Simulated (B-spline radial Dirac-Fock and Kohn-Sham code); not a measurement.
Z = 107 (bohrium), transition energy 1870 keV. These are calculated numbers from a B-spline atomic structure program; the model is a Dirac-Hartree-Slater potential of the neutral atom with a Latter tail (no hole, which puts coefficients of high multipoles low close above an edge), finite nucleus with surface currents. Subshells that would emit electrons below 1 keV are left out, and so is internal pair formation.

Question: A pure transition shows α(K) = 0.0128, L1/L2 = 1.85 and L1/L3 = 47.8. What is its multipolarity?
A. E4
B. E3
C. M2
D. E2
E. M1
F. E1
G. M4
H. M3

Answer: B. For comparison, α(K), L1/L2, L1/L3 are E1 0.00196, 7.00, 31.3; E2 0.00621, 2.89, 46.1; E4 0.0214, 1.41, 40.9; M1 0.0188, 5.32, 367; M2 0.0425, 4.87, 203; M3 0.0613, 3.98, 65.6; M4 0.0836, 3.32, 27.9.
